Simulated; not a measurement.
The numbers below are computed, except where a source is named.
All-electron atom: a nucleus of charge 107.3 with 107 electrons in [Rn] 5f14 6d5 7s2.

Code: a radial shooting solver on a logarithmic mesh with Libxc functionals. Model: Dirac Kohn-Sham, PBE, spin-unpolarised, spherical densities, finite nucleus; open shells are shared between the two j in proportion to 2j + 1; Fermi nuclear charge, rms radius 5.97 fm (estimated from 0.836 A^(1/3) + 0.57 fm).

Energy parts (eV):
total: -1145895.09
kinetic: 1563260.16
electron-nucleus: -3106206.81
Hartree: 414581.11
exchange-correlation: -17529.55

Orbitals (lengths in bohr, moments of r in powers of bohr; <r^-3> diverges for s and p1/2):
orbital	occ.	eigenvalue (eV)	<1/r>	<r^-3>	small-component weight
1s1/2	2	-170507.0	167.2	-	1.84e-01
2s1/2	2	-33929.42	44.12	-	4.50e-02
2p1/2	2	-32986.61	44.46	-	4.55e-02
2p3/2	4	-24466.07	27.31	62760	3.55e-02
3s1/2	2	-8974.349	15.64	-	1.58e-02
3p1/2	2	-8520.233	15.63	-	1.58e-02
3p3/2	4	-6480.686	11.06	16700	1.28e-02
3d3/2	4	-5768.440	10.96	3017	1.27e-02
3d5/2	6	-5401.400	10.22	2084	1.21e-02
4s1/2	2	-2495.214	6.681	-	6.06e-03
4p1/2	2	-2276.665	6.592	-	5.98e-03
4p3/2	4	-1705.909	5.036	4791	4.83e-03
4d3/2	4	-1364.176	4.867	839.3	4.60e-03
4d5/2	6	-1267.901	4.603	560.1	4.35e-03
4f5/2	6	-818.2499	4.382	150.0	4.00e-03
4f7/2	8	-790.4621	4.283	136.9	3.90e-03
5s1/2	2	-615.0284	3.068	-	2.22e-03
5p1/2	2	-520.0980	2.962	-	2.11e-03
5p3/2	4	-362.9005	2.358	1311	1.65e-03
5d3/2	4	-224.3776	2.147	203.2	1.42e-03
5d5/2	6	-201.6291	2.038	132.6	1.32e-03
6s1/2	2	-101.4878	1.318	-	5.98e-04
6p1/2	2	-69.9680	1.200	-	5.07e-04
5f5/2	6	-42.6834	1.612	23.65	8.73e-04
6p3/2	4	-41.4772	0.9371	218.8	3.38e-04
5f7/2	8	-38.4797	1.567	21.07	8.34e-04
7s1/2	2	-9.6319	0.4548	-	7.93e-05
6d3/2	2	-8.2352	0.6423	16.99	1.58e-04
6d5/2	3	-6.4489	0.5885	9.909	1.32e-04

The highest occupied level is 6d5/2 at -6.449 eV. The electron density at the nucleus is 2.306e+07 e/bohr^3.

The calculation behind this needed 0.16 s of wall time on one thread (processor not recorded).
